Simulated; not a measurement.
The technetium ion Tc8+, configuration [Ar] 3d10 4s2 4p5.

Method: Dirac Kohn-Sham, PBE, spin-unpolarised, spherical densities, finite nucleus; open shells fill j = l - 1/2 first; Fermi nuclear charge, rms radius 4.4112 fm; computed with a radial shooting solver on a logarithmic mesh with Libxc functionals.

Energy parts (eV):
| part | energy |
|---|---|
| total | -116171.381 |
| kinetic | 120700.095 |
| electron-nucleus | -276111.756 |
| Hartree | 42620.485 |
| exchange-correlation | -3380.204 |

Orbitals (lengths in bohr, moments of r in powers of bohr; <r^-3> diverges for s and p1/2; r(max) is where P^2 peaks; r(90%) holds 90 % of the orbital's charge):
orbital  occ.  eigenvalue (eV)  r(90%)  <1/r>  <r^-3>   r(max)
1s1/2       2        -20991.12  0.0614  44.71       -  0.02228
2s1/2       2        -3109.029   0.231  10.20       -   0.1263
2p1/2       2        -2877.434   0.208  10.18       -  0.09814
2p3/2       4        -2759.164   0.214  9.669    2594   0.1020
3s1/2       2        -648.9629   0.612  3.516       -   0.3721
3p1/2       2        -559.9818   0.616  3.417       -   0.3589
3p3/2       4        -540.0875   0.631  3.294   442.5   0.3683
3d3/2       4        -382.9320   0.629  3.115   65.60   0.3090
3d5/2       6        -379.0887   0.634  3.083   62.40   0.3117
4s1/2       2        -192.9462    1.43  1.381       -   0.9250
4p1/2       2        -164.8900    1.52  1.290       -   0.9665
4p3/2       3        -161.2435    1.55  1.258   81.76   0.9867

The highest occupied level is 4p3/2 at -161.24 eV. Summed over all electrons, <r^2> = 12.32 bohr^2, which gives a Langevin (diamagnetic) susceptibility term of -9.76 x 10^-6 cm^3/mol. For comparison, the ionisation energy in NIST's Atomic Spectra Database is 169 eV (theoretical). In exact Kohn-Sham theory the highest level is minus the ionisation energy, but local and semilocal functionals leave it too shallow, through self-interaction and a potential that decays too fast; potentials with the right tail come closer. The electron density at the nucleus is 1.002e+05 e/bohr^3.

Beside tabulated values, note that spin-unpolarised runs miss the spin-polarisation part of the exchange energy of open shells.

The run behind this needed 0.09 s of wall time on one thread (processor not recorded).
